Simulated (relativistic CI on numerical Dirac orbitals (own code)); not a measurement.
Electric-dipole transitions in Lv LX

Computed by Dirac-Coulomb-Breit CI, KLI orbitals optimised for each configuration, model QED, unscaled Slater integrals (own radial code, finite nucleus).

CI space (outside the closed core [Ar] 3d10): 4s²4p⁶4d¹⁰4f¹¹, 4s²4p⁶4d⁹4f¹², 4s²4p⁶4d⁸4f¹³, 4s²4p⁶4d¹⁰4f¹⁰5s, 4s²4p⁶4d¹⁰4f⁹5s², 4s²4p⁵4d¹⁰4f¹², 4s²4p⁶4d¹⁰4f¹⁰5p, 4s²4p⁶4d⁹4f¹⁰5s², 4s²4p⁴4d¹⁰4f¹³, 4s4p⁶4d¹⁰4f¹², 4s²4p⁵4d⁹4f¹³, 4p⁶4d¹⁰4f¹³, 4s4p⁶4d⁹4f¹³, 4s4p⁵4d¹⁰4f¹³, 4s4p⁶4d¹⁰4f¹¹5s, 4p⁶4d¹⁰4f¹²5s. Levels of other configurations are missing.

```
λ vac (nm)                        Lower                       Upper   A (s⁻¹)  E lower (eV)  E upper (eV)
    2.1549   4s²4p⁶4d¹⁰4f¹¹ ⁴I°15/2 [1]   4s²4p⁶4d⁹4f¹² ⁴H13/2 [90]  9.01e+12         0.000       575.372
    2.1630   4s²4p⁶4d¹⁰4f¹¹ ⁴I°13/2 [7]  4s²4p⁶4d⁹4f¹² ²I13/2 [171]  9.40e+11        45.445       618.642
    2.1633   4s²4p⁶4d¹⁰4f¹¹ ²H°11/2 [3]   4s²4p⁶4d⁹4f¹² ²G9/2 [106]  6.92e+12         9.151       582.274
    2.1802    4s²4p⁶4d¹⁰4f¹¹ ²H°9/2 [8]   4s²4p⁶4d⁹4f¹² ²G7/2 [176]  3.08e+12        51.544       620.239
    2.1824  4s²4p⁶4d¹⁰4f¹¹ ²K°15/2 [11]  4s²4p⁶4d⁹4f¹² ²K15/2 [185]  8.68e+11        54.359       622.462
    2.1855   4s²4p⁶4d¹⁰4f¹¹ ⁴I°13/2 [7]  4s²4p⁶4d⁹4f¹² ⁴H11/2 [159]  4.87e+12        45.445       612.746
    2.1857   4s²4p⁶4d¹⁰4f¹¹ ⁴G°9/2 [13]   4s²4p⁶4d⁹4f¹² ⁴F7/2 [196]  4.31e+12        57.919       625.176
    2.1879   4s²4p⁶4d¹⁰4f¹¹ ²H°11/2 [9]   4s²4p⁶4d⁹4f¹² ⁴F9/2 [175]  4.90e+12        53.117       619.808
    2.1886    4s²4p⁶4d¹⁰4f¹¹ ²G°9/2 [2]    4s²4p⁶4d⁹4f¹² ²F7/2 [81]  6.12e+12         6.258       572.758
    2.1890    4s²4p⁶4d¹⁰4f¹¹ ²F°7/2 [6]   4s²4p⁶4d⁹4f¹² ²D5/2 [123]  6.10e+12        23.675       590.076
    2.1928   4s²4p⁶4d¹⁰4f¹¹ ⁴F°7/2 [10]   4s²4p⁶4d⁹4f¹² ²F5/2 [173]  3.10e+12        53.775       619.179
    2.1946    4s²4p⁶4d¹⁰4f¹¹ ²D°5/2 [5]   4s²4p⁶4d⁹4f¹² ²P3/2 [113]  5.24e+12        18.929       583.893
    2.1972  4s²4p⁶4d¹⁰4f¹¹ ²K°15/2 [11]  4s²4p⁶4d⁹4f¹² ²I13/2 [171]  5.13e+12        54.359       618.642
    2.2040   4s²4p⁶4d¹⁰4f¹¹ ²D°5/2 [14]   4s²4p⁶4d⁹4f¹² ²P3/2 [180]  3.82e+12        58.680       621.210
    2.2063  4s²4p⁶4d¹⁰4f¹¹ ²I°13/2 [16]  4s²4p⁶4d⁹4f¹² ²I11/2 [189]  3.14e+12        61.492       623.445
    2.2155   4s²4p⁶4d¹⁰4f¹¹ ²H°11/2 [9]  4s²4p⁶4d⁹4f¹² ⁴H11/2 [159]  1.14e+12        53.117       612.746
    2.2180  4s²4p⁶4d¹⁰4f¹¹ ²L°17/2 [18]  4s²4p⁶4d⁹4f¹² ²K15/2 [185]  4.26e+12        63.470       622.462
    2.2193    4s²4p⁶4d¹⁰4f¹¹ ²G°9/2 [2]    4s²4p⁶4d⁹4f¹² ²G9/2 [69]  4.61e+12         6.258       564.924
    2.2196    4s²4p⁶4d¹⁰4f¹¹ ²F°7/2 [6]   4s²4p⁶4d⁹4f¹² ²G9/2 [106]  9.33e+11        23.675       582.274
    2.2285    4s²4p⁶4d¹⁰4f¹¹ ²F°7/2 [6]   4s²4p⁶4d⁹4f¹² ²F7/2 [101]  3.26e+12        23.675       580.026
    2.2381    4s²4p⁶4d¹⁰4f¹¹ ²P°3/2 [4]    4s²4p⁶4d⁹4f¹² ²P3/2 [68]  3.18e+12        10.483       564.456
    2.2528   4s²4p⁶4d¹⁰4f¹¹ ²H°11/2 [3]   4s²4p⁶4d⁹4f¹² ²H11/2 [64]  3.70e+12         9.151       559.511
    2.2581   4s²4p⁶4d¹⁰4f¹¹ ⁴I°15/2 [1]   4s²4p⁶4d⁹4f¹² ⁴I15/2 [60]  3.03e+12         0.000       549.075
    2.2627  4s²4p⁶4d¹⁰4f¹¹ ²L°17/2 [18]  4s²4p⁶4d⁹4f¹² ²L17/2 [155]  1.21e+12        63.470       611.416
    2.2767   4s²4p⁶4d¹⁰4f¹¹ ⁴I°13/2 [7]  4s²4p⁶4d⁹4f¹² ²I13/2 [122]  1.06e+12        45.445       590.030
    2.2774  4s²4p⁶4d¹⁰4f¹¹ ²I°13/2 [16]  4s²4p⁶4d⁹4f¹² ²I13/2 [145]  2.30e+12        61.492       605.897
    2.2842    4s²4p⁶4d¹⁰4f¹¹ ²H°9/2 [8]   4s²4p⁶4d⁹4f¹² ⁴G9/2 [132]  1.54e+12        51.544       594.325
    2.3057    4s²4p⁶4d¹⁰4f¹¹ ²P°3/2 [4]    4s²4p⁶4d⁹4f¹² ²D5/2 [59]  1.68e+12        10.483       548.208
    2.3141    4s²4p⁶4d¹⁰4f¹¹ ²D°5/2 [5]    4s²4p⁶4d⁹4f¹² ²F7/2 [62]  1.30e+12        18.929       554.704
    2.3246    4s²4p⁶4d¹⁰4f¹¹ ²G°9/2 [2]   4s²4p⁶4d⁹4f¹² ⁴G11/2 [55]  7.39e+11         6.258       539.613
```

Terms are leading LS components. Brackets give the number of a level in order of energy, since labels repeat. The list gives strong lines, with weight on those to low levels, without lines whose two gauges differ by over a factor of 2.5, among the lowest 200 of 2710 levels, so that lines to higher ones, which can be the strongest, are missing. Levels whose partners in the same complex of configurations lie outside the list can be far off, and so can their lines. Rates are taken at the computed energies, electric ones in the length gauge.

At this charge energies of transitions that change n are usually good to better than 1 %, and those within a shell (Δn = 0) to a few per cent.

LS names give the leading component of a level, which can be under half, so a name can repeat, a term be missing and a line seem to break the LS rules.

Timing: the run behind this needed 3 s of wall time on one thread (processor not recorded).
